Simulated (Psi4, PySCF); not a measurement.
C$_{2}$H$_{9}$AlN$_{2}$O (SMILES C[N](C)[Al]([NH2])[OH]), singlet, geometry from GFN2-xTB (such geometries of metal compounds can be far from the true shape), atoms displaced at random by about 0.03 Å a coordinate. Base run: R2SCAN/STO-3G, gradient in PySCF.

PySCF was given this input:
```python
from pyscf import gto, scf, dft

mol = gto.Mole()
mol.atom = '''
    Al   -0.514521   -0.150651   -0.573101
    O    -0.843441   -1.788276   -0.936817
    H    -1.052634   -2.692428   -1.088984
    N    -1.099389    1.127964   -1.582591
    H    -1.729659    0.929530   -2.371188
    H    -0.975299    2.155249   -1.537302
    N     0.552631    0.204774    0.759155
    C     1.195942   -0.808694    1.682420
    C     0.966390    1.497415    1.197675
    H     2.283342   -0.786792    1.637596
    H     0.874748   -0.744768    2.674082
    H     0.888737   -1.791715    1.343466
    H     0.664282    1.703713    2.201247
    H     2.025022    1.651851    1.143835
    H     0.505587    2.194652    0.411732
'''
mol.basis = 'sto-3g'
mol.charge = 0
mol.spin = 0
mol.verbose = 3
mol.build()

mf = dft.RKS(mol)
mf.xc = 'r2scan'
mf.kernel()
g = mf.nuc_grad_method()
grad = g.kernel()
```

Programs used: Psi4, PySCF; a row that names a program was run with it.

The coordinate followed is z of atom 10.

Each row names what was changed in the base input (with any setting that the change needs).

| change | dE/dx (Eh/bohr) | net force (Eh/bohr) |
|---|---|---|
| base | -0.002038 | 0.002428 |
| code = psi4 | -0.002038 | 0.002262 |
| grids.level = 5; grid_response = on | -0.002038 | 0.000000 |
| grids.level = 1; grid_response = off | -0.002038 | 0.005771 |
| finite difference step (bohr) = 0.01; conv_tol = 1e-11 | -0.002040 | - |
| finite difference step (bohr) = 1e-5; conv_tol = 1e-11 | -0.002040 | - |
| conv_tol = 1e-6 | -0.002039 | 0.002428 |
| grids.level = 5; grid_response = off | -0.002038 | 0.000155 |
| finite difference step (bohr) = 1e-3; conv_tol = 1e-11 | -0.002040 | - |
| finite difference step (bohr) = 0.2; conv_tol = 1e-11 | -0.002130 | - |
| finite difference step (bohr) = 0.05; conv_tol = 1e-11 | -0.002046 | - |
| grids.level = 0; grid_response = on | -0.001632 | 0.000000 |

The net force is zero for an exact gradient.
